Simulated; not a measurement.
Correlation energies of `ClB1[NH][AlH][CH2]O1` by basis set

Cartesian coordinates in Å:
```
Cl 1.789 -1.354 2.105
B 0.746 -0.571 0.903
N -0.541 -0.061 1.224
Al -1.226 0.632 -0.274
C 0.372 0.167 -1.336
O 1.227 -0.471 -0.367
H -0.873 -0.148 2.169
H -2.622 1.331 -0.500
H 0.920 1.012 -1.766
H 0.208 -0.538 -2.158
```

Total charge 0; spin multiplicity 1. Geometry: relaxed with PBE0-D4/def2-TZVP. Frozen core, restricted reference. CBS rows extrapolate triple and quadruple zeta; past MP2 they add the triple-zeta difference.

```csv
basis,HF (Eh),MP2 corr.,CCSD corr.,(T),CCSD(T) total
def2-SVP,-895.40268,-0.75167,-0.79640,-0.02325,-896.22233
def2-TZVPP,-895.87046,-0.95980,-0.99914,-0.04268,-896.91228
def2-QZVPP,-895.89932,-1.03556,–,–,–
CBS(def2),-895.90330,-1.09168,-1.13102,as TZ,-897.07700
```

Wall-clock times of runs on this molecule (10 atoms): PBE0-D4/def2-SVP single point, 1.2 s; CCSD(T)/def2-TZVPP single point, 2.9 min. They ran on 4 threads of Arm Neoverse V2. The hosts were shared with other jobs. The program was a development build.
